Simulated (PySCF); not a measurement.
AlN, triplet (typed; the unrestricted solution is spin-contaminated), geometry from GFN2-xTB (such geometries of metal compounds can be far from the true shape), with bond 2-1 at 2.0 times its length.

PySCF was given this input:
```python
from pyscf import gto, scf, dft

mol = gto.Mole()
mol.atom = '''
    Al   -0.00000000   -0.00000000   -0.59733836
    N     0.00000000    0.00000000    2.81602370
'''
mol.basis = 'def2-svp'
mol.spin = 2
mol.verbose = 4
mol.build()

mf = dft.UKS(mol)
mf.xc = 'camb3lyp'
mf.kernel()
mf.analyze()
```

Question: What is the computed HOMO energy (CAMB3LYP/def2-SVP run with PySCF)?

Answer: -5.55 eV

Question: Estimate the <S^2> that CAMB3LYP/def2-SVP returns for this input.

Answer: 2.138

Question: Estimate the number of basis functions that CAMB3LYP/def2-SVP returns for this input.

Answer: 32

Question: Predict the dipole moment from CAMB3LYP/def2-SVP.

Answer: 5.37 D

These values belong to the state on which the SCF converged, which isn't shown to be the lowest.
